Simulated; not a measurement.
Basis-set extrapolation for C₂H₇ClO₂Si₂, SMILES `C=C[Si@H](O)[Si@@H](O)Cl` (PBE0-D4/def2-TZVP geometry, frozen core, the Gaussian-basis code of the program). Multiplicity 1, RHF reference.

|  | def2-TZVPP | def2-QZVPP |
| --- | --- | --- |
| HF | -1267.177695 | -1267.219453 |
| MP2 correlation | -1.225417 | -1.324796 |
| CCSD(T) correlation | -1.337586 | not run |

Energies in hartree. Use E(X) = E(∞) + A·exp(−7.88·√X) for Hartree–Fock and E(X) = E(∞) + B·X^(−2.97) for correlation, with X = 3 and 4, and add CCSD(T) minus MP2 of the smaller set to the MP2 limit.

**Question.** What is the CCSD(T) energy at the basis-set limit?

**Answer.** HF limit: -1267.219453 + (-0.041758) × 0.13774 = -1267.22520. MP2 limit: -1.324796 + (-0.099379) × 0.74074 = -1.39841. Higher-order term: -1.337586 − (-1.225417) = -0.11217. Total: -1268.73578 hartree, 6.00 eV below CCSD(T)/def2-TZVPP.

Wall-clock times of runs on this molecule (14 atoms): PBE0-D4/def2-TZVPP single point, 1.9 s; PBE0-D4/def2-TZVP relaxation, 37 s. They ran on one NVIDIA H100 GPU, with 2 threads of AMD EPYC 7R13. The hosts and some GPUs were shared, and the program was a development build.
